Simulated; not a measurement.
Correlation energies from several functionals, in hartree. Species: Rb4+ [Ar] 3d10 4s2 4p3; P4+ [Ne] 3s1; Ga3+ [Ar] 3d10; Rn [Rn]. Method: non-relativistic Kohn-Sham, exchange-only PBE, spin-polarised, spherical densities, point nucleus; computed with a radial shooting solver on a logarithmic mesh with Libxc functionals. Every spin shell is full or empty, so the densities are truly spherical. Functionals are evaluated on that one density, not self-consistently.

functional     Rb4+       P4+     Ga3+       Rn
PW92        -3.1297  -0.93616  -2.6234  -8.9884
PZ          -3.1238  -0.93330  -2.6193  -8.9988
Chachiyo    -3.0843  -0.92070  -2.5852  -8.8918
PBE         -1.6454  -0.40668  -1.3844  -5.3197
LYP         -1.6384  -0.46519  -1.3896  -4.6668
P86         -1.8765  -0.46354  -1.5669  -5.9793
PW91        -1.7950  -0.45478  -1.5052  -5.7026
OP (B88)    -1.5776  -0.45192  -1.3557  -4.5763
TPSS        -1.6488  -0.40818  -1.3874  -5.3176
revTPSS     -1.6710  -0.41733  -1.4064  -5.3633
SCAN        -1.6500  -0.40534  -1.3832  -5.3434
r2SCAN      -1.6640  -0.40918  -1.3910  -5.3636
B95         -2.0128  -0.49652  -1.6694  -6.6030
Tao-Mo      -1.5748  -0.36904  -1.3219  -5.2005

Run times: 4 timed runs behind this needed 0.16 to 0.38 s of wall time each, on one thread (processor not recorded).
